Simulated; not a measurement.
All-electron atom: Gd0.5+ in [Xe] 4f5.5 5d1 6s2 6p1 (fractional occupations, a model configuration).

All-electron calculation, scalar-relativistic Kohn-Sham, BLYP, spin-unpolarised, spherical densities, finite nucleus; Fermi nuclear charge, rms radius 5.1569 fm. Program: a radial shooting solver on a logarithmic mesh with Libxc functionals.

Energy parts (eV):
part                      energy
total                 -306678.68
kinetic                329283.35
electron-nucleus      -746872.19
Hartree                117669.09
exchange-correlation    -6758.94

Orbitals (lengths in bohr, moments of r in powers of bohr; r(max) is where P^2 peaks):
orbital  occ.  eigenvalue (eV)   r(max)
1s          2        -50120.30  0.01392
2s          2        -8293.025  0.07901
2p          6        -7383.090  0.06394
3s          2        -1855.639   0.2243
3p          6        -1573.714   0.2201
3d         10        -1201.128   0.1801
4s          2        -389.8375   0.5149
4p          6        -296.5585   0.5370
4d         10        -167.4146   0.5567
5s          2         -62.8575    1.173
5p          6         -38.8973    1.314
4f        5.5         -26.7201   0.5552
5d          1         -10.3410    1.733
6s          2          -8.9441    2.969
6p          1          -4.7701    3.733

The highest occupied level is 6p at -4.770 eV. The density falls to 0.001 e/bohr^3 at r = 5.25 bohr.

Time and hardware: the calculation behind this took 0.14 s of wall time on one thread (processor not recorded).
